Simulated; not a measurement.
Values are calculated unless marked as measured or tabulated.
Task: All-electron atom: U XVII in [Xe] 4f14 5d8. Code: a radial shooting solver on a logarithmic mesh with Libxc functionals. Model: scalar-relativistic Kohn-Sham, BLYP, spin-polarised, spherical densities, finite nucleus; open shells are filled with parallel spins first (spin-orbit coupling, left out, can overturn this in heavy ions); Fermi nuclear charge, rms radius 5.8571 fm. Some entries of the table are withheld. Estimate them.

| orbital | occ. | eigenvalue (eV) | <r> (bohr) | r(max) (bohr) |
|---|---|---|---|---|
| 1s up | 1 | -116226.9 | 0.01366 | 0.008131 |
| 1s down | 1 | -116226.9 | 0.01366 | 0.008131 |
| 2s up | 1 | -21975.52 | 0.05733 | 0.04832 |
| 2s down | 1 | -21975.05 | 0.05733 | 0.04832 |
| 2p up | 3 | -18322.27 | 0.05339 | 0.04127 |
| 2p down | 3 | -18321.87 | 0.05339 | 0.04127 |
| 3s up | 1 | -5767.817 | 0.1479 | 0.1367 |
| 3s down | 1 | -5767.613 | 0.1479 | 0.1367 |
| 3p up | 3 | -4752.900 | 0.1521 | 0.1394 |
| 3p down | 3 | -4752.678 | 0.1520 | 0.1394 |
| 3d up | 5 | -3869.155 | 0.1383 | 0.1140 |
| 3d down | 5 | -3868.798 | 0.1383 | 0.1140 |
| 4s up | 1 | -1684.518 | 0.3199 | 0.3043 |
| 4s down | 1 | -1684.079 | 0.3200 | 0.3043 |
| 4p up | 3 | -1352.188 | 0.3443 | 0.3250 |
| 4p down | 3 | -1351.780 | 0.3443 | 0.3251 |
| 4d up | 5 | -1016.893 | 0.3570 | 0.3280 |
| 4d down | 5 | -1016.414 | 0.3569 | 0.3280 |
| 4f up | 7 | -661.8330 | 0.3524 | 0.2846 |
| 4f down | 7 | -661.3122 | 0.3522 | 0.2846 |
| 5s up | 1 | -589.5899 | 0.6564 | 0.6288 |
| 5s down | 1 | -587.5162 | 0.6556 | 0.6280 |
| 5p up | 3 | -483.2621 | (1) | 0.6946 |
| 5p down | 3 | -480.8994 | (2) | 0.6937 |
| 5d up | 5 | -368.5790 | 0.8226 | 0.7722 |
| 5d down | 3 | -366.1250 | 0.8229 | 0.7716 |
| 6s up | 0 | -283.5963 | 1.230 | 1.213 |
| 6s down | 0 | -282.1451 | 1.234 | 1.215 |
| 6p up | 0 | -244.8606 | (3) | (4) |
| 6p down | 0 | -243.7365 | (5) | (6) |

Result: 
(1) 5p up <r> (bohr): 0.7289
(2) 5p down <r> (bohr): 0.7284
(3) 6p up <r> (bohr): 1.367
(4) 6p up r(max) (bohr): 1.355
(5) 6p down <r> (bohr): 1.372
(6) 6p down r(max) (bohr): 1.358

Run time: the calculation behind this took 0.31 s on one thread (processor not recorded).
